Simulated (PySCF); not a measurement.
GeH4SO3

GeH4SO3 is a small molecule, neutral, singlet. The structure, one conformer, was relaxed in the gas phase by PBE0-D3(BJ)/def2-SVP. No frequency run checks that it is a minimum.

SMILES: [OH][Ge]([OH])([OH])[SH]

| atom | x (Å) | y (Å) | z (Å) |
| --- | --- | --- | --- |
| O1 | 0.218 | 1.734 | 0.049 |
| Ge2 | 0.018 | -0.012 | -0.063 |
| O3 | 0.186 | -0.396 | -1.771 |
| O4 | 1.287 | -0.961 | 0.713 |
| S5 | -1.918 | -0.420 | 0.906 |
| H6 | 0.789 | 2.059 | -0.658 |
| H7 | 0.491 | -1.301 | -1.909 |
| H8 | 1.186 | -0.993 | 1.671 |
| H9 | -2.272 | 0.879 | 0.791 |

Shieldings: GIAO PBE0/pcSseg-2. Shifts are against computed references at the same level: H TMS (σ 31.24 ppm). Core levels by delta-SCF with SCAN, pcX-2 on the ionised atom and pcseg-1 elsewhere, spin-free X2C (2p3/2 is the spin-free 2p value less a third of a first-order spin-orbit splitting); from the vacuum level, for chosen atoms.

Problem. Give the shieldings and core levels atom by atom.

Solution. 
```csv
atoms,bonded to,σ (ppm),δ (ppm),core level (eV)
O1,1 Ge + 1 H,261.6,-,1s 538.53
Ge2,3 O + 1 S,1285.8,-,-
O3,1 Ge + 1 H,268.7,-,1s 538.54
O4,1 Ge + 1 H,247.8,-,1s 538.49
S5,1 Ge + 1 H,698.6,-,2p3/2 169.68
H6,1 O,29.67,1.57,-
H7,1 O,29.66,1.59,-
H8,1 O,29.70,1.55,-
H9,1 S,29.95,1.30,-
```

Values are those of this one static structure; atoms that internal rotation interchanges would show their mean in an NMR spectrum.

Problem. By CAM-B3LYP/def2-SVPD (TDDFT singlets, Tamm-Dancoff triplets, ionisation by delta-SCF), where does absorption start, and what does vertical ionisation take?

Solution. The lowest singlet lies at 5.97 eV (f 0.023), the strongest of the first 6 at 7.42 eV (f 0.121), the lowest triplet at 5.52 eV; vertical ionisation takes 10.35 eV.

Shieldings and excitations lack spin-orbit coupling, which matters at and next to atoms heavier than Zn.

Cost: 3 timed runs behind this (inputs of 9 atoms) needed 21 to 60 s of wall time each, on one thread of Intel Xeon 6975P-C. Of these: PBE0/pcSseg-2 NMR shielding, 31 s; TDDFT CAM-B3LYP/def2-SVPD, 60 s. Each time covers all that its run computed. The hosts were shared, so the times are rough.
